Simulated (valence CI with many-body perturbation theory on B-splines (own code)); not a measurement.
Values are calculated unless marked as measured or tabulated.
Mt LXX: what the settings do

Method: valence CI with perturbative core correlation (CI+MBPT): four valence electrons over a frozen Dirac-Fock core [Kr], radial functions for each j: 6 s, 6 p, 5 d, 5 f, 1 g, with the one-electron correlation potential Σ1 (screened to all orders), the two-electron term Σ2, the three-electron term Σ3, Breit, model QED; selected single and double excitations, second order for the rest, scaled by the run's own slope (own B-spline code, finite nucleus).

The last digits are not significant, and no measured levels were compared; by estimate large intervals hold to a few tenths of a per cent, small ones and those within an open d or f shell to about a per cent. The list stops below the first excitations out of the core. Only levels of the ground parity were solved; by the run's estimate the other parity begins above the list, which can be wrong where configurations are misplaced.

The reference run has the lowest level (4d3/2^4) J=0 and an ionisation energy of 5162.78 eV. Its largest variational space holds 7070 state functions.

Levels are named by their leading jj configuration (3d3/2^4 stands for four electrons in 3d with j = 3/2), which in mixed levels can hold well under half, so a name can repeat and another be missing.

Changed runs:
A. core polarisation of operators on → off; logarithmic knot step 0.27 → 0.2
B. scale of Σ1 1 → 0; scale of Σ2 1 → 0; three-electron term on → off
C. scale of Σ1 1 → 0
D. highest l in the core sums 6 → 2 (bad on purpose)

Excitation energies of the reference run in cm⁻¹, and shifts in cm⁻¹:

```tsv
Level	Reference	A	B	C	D
(4d3/2^3 4d5/2) J=1	1064990	+1.1	-5095	-2317	+5089
(4d3/2^3 4d5/2) J=4	1133140	+1.1	-905	-2322	+9284
(4d3/2^3 4d5/2) J=2	1155460	+1.2	-1801	-2330	+5888
(4d3/2^3 4d5/2) J=3	1170360	+1.2	-390	-2333	+7824
Ionisation energy (eV)	5162.78	+0.0022	-6.33	-3.29	-1.05
```

Time and hardware: 4 timed runs behind this took 15 to 34 s of wall time each, on one thread of Arm Neoverse V2. The hosts were shared with other jobs.
